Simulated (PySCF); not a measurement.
PySCF input:

```python
from pyscf import gto, scf, dft

mol = gto.M(
    atom='''
    Al   -0.82832125   -0.71720851   -0.81811482
    Br    0.01754099    1.64283823   -1.03351702
    Br    0.29012119   -1.37644650    1.33738824
    ''',
    basis='def2-tzvpd',
    charge=-1,
    spin=0,
    verbose=4,
)

mf = scf.RHF(mol).density_fit(auxbasis='def2-universal-jkfit')
mf.conv_tol = 1e-9
mf.max_cycle = 100
mf.max_memory = 1500
mf.kernel()
if not mf.converged:
    mf = mf.newton()
    mf.kernel(mf.make_rdm1())
mf.analyze()
```

### Question
Predict the final energy.

### Answer
-5386.93479 Eh (HF/def2-TZVPD).
